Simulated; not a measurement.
Reactions of C3H7BO (`C=COBC`).

Program: an electronic-structure code. Geometries: PBE0-D4/def2-TZVP. ΔE: electronic, gas phase. CCSD(T)/CBS is the MP2 limit (def2-TZVPP, def2-QZVPP) plus CCSD(T) − MP2 in def2-TZVPP, frozen cores. This one scheme is used for every species, atoms too. Open shells (•) are unrestricted, without spin–orbit coupling. Spin–orbit coupling would lower the free atoms: a little for B, C, O. Elements past krypton have def2 core potentials. Bonds to W are less sure, by a few kJ/mol each and by 10 to 20 or more in all where they break to atoms, as the def2 sets lack core-valence functions. One conformer a species, not always the lowest.

```
                                                                      reaction  MP2/CBS(def2) (kJ/mol)
                                                          `C=COBC` → `CC1CB1O`                      10
                                        `C=COBC` → `BOC=C` + `[CH2]` (triplet)                     490
                        `C=COBC` + `[OH][AlH][OH]` → `C=C[O][AlH][OH]` + `CBO`                     -11
                                                       `C=COBC` → `B/C=C(\C)O`                     110
                                                         `C=COBC` → `BCC(C)=O`                     105
                                                          `C=COBC` → `BCC1CO1`                     227
                                   `C=COBC` + `OC1C=C1` → `C=COBO` + `CC1C=C1`                    -159
`C=COBC` + `[NH]=[W](=[NH])([OH])[Cl]` → `C[O][W](=[NH])(=[NH])[Cl]` + `BOC=C`                      91
                                                 `C=COBC` + H₂ → `BOC=C` + CH₄                     -23
                                              `C=COBC` → B• + 3 C• + 7 H• + O•                    4986
```

Give the CCSD(T)/CBS values in the same order. (An estimate is asked.)

Computed: 23, 477, -11, 114, 107, 232, -154, 88, -26, 4905 kJ/mol.

Largest T1 diagnostic: 0.020, for `[NH]=[W](=[NH])([OH])[Cl]`.

Wall times of runs on species here (2 to 12 atoms): PBE0-D4/def2-TZVPP single point (17 runs), 0.05 to 11 s each on 2 to 4 threads, plus one NVIDIA H100 GPU for one of the runs; PBE0-D4/def2-TZVP vibrational analysis (12 runs), 0.15 s to 2.6 min each on 2 to 4 threads. They ran on various AMD EPYC, Arm Neoverse and Intel Xeon processors (where recorded). Some hosts and some GPUs were shared, and the program was a development build.
